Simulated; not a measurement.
Match the barriers

Saddle point of CH₉FOSi, singlet (CH₆Si ([CH3][SiH3]) + H₂O + HF → CH₆OSi ([CH3][SiH2][OH]) + HF + H₂; bonds formed: Si1–O7, H2–H8, H6–F9; bonds broken: Si1–H2, H6–O7, H8–F9), PBE0-D4/def2-TZVP structure:

```
13
angstrom
Si -0.4677 -0.2442 -0.4825
H 0.1755 -0.7308 1.0546
H -1.1014 0.5415 -1.6193
H -1.4985 -1.2959 -0.2765
C 1.1762 -0.7215 -1.2277
H -0.5917 1.2249 1.5105
O -0.6234 1.3276 0.4674
H -0.0293 -0.2249 1.9339
F -0.3358 0.5600 2.6710
H 1.8785 0.1092 -1.1058
H 1.6067 -1.5967 -0.7386
H 1.0672 -0.9084 -2.2989
H -1.2563 1.9592 0.1120
```

Computed with an electronic-structure code (basis: def2-TZVPP, with def2-QZVPP for the basis limit); correlated methods freeze the cores. Extrapolation: Hartree–Fock as exp(−7.88 √X), correlation as X^−2.97. Four methods, as single points on the PBE0-D4 structures, gave these electronic barriers from the start structure: 37.1, 94.8, 136.2, 198.4 kJ/mol.

Question: The methods were, in alphabetical order, BHLYP-D4, HF, r2SCAN-D4, SPW92. Which gave which? (Judge from chemistry; the calculation decides.)

Answer: The calculation gives: SPW92 37.1; r2SCAN-D4 94.8; BHLYP-D4 136.2; HF 198.4 kJ/mol. For comparison, CCSD(T) at an estimated basis limit (MP2 extrapolated from triple and quadruple zeta, plus CCSD(T) − MP2 in triple zeta) gives 129.5 kJ/mol.

No T1 diagnostic of these runs exceeds 0.012.

Labels in which every atom is bracketed show which atoms are joined, not bond orders.

For scale, one of the runs: CCSD(T)/def2-TZVPP, 261 basis functions, launched by `dft run in.yaml --threads 8 --pin off --events-out ev --progress --plain --max-ram 19148MiB`. The run took 100 s on 8 CPU threads of an Arm Neoverse V1 (shared host), with 6.4 GiB of host memory at its peak.
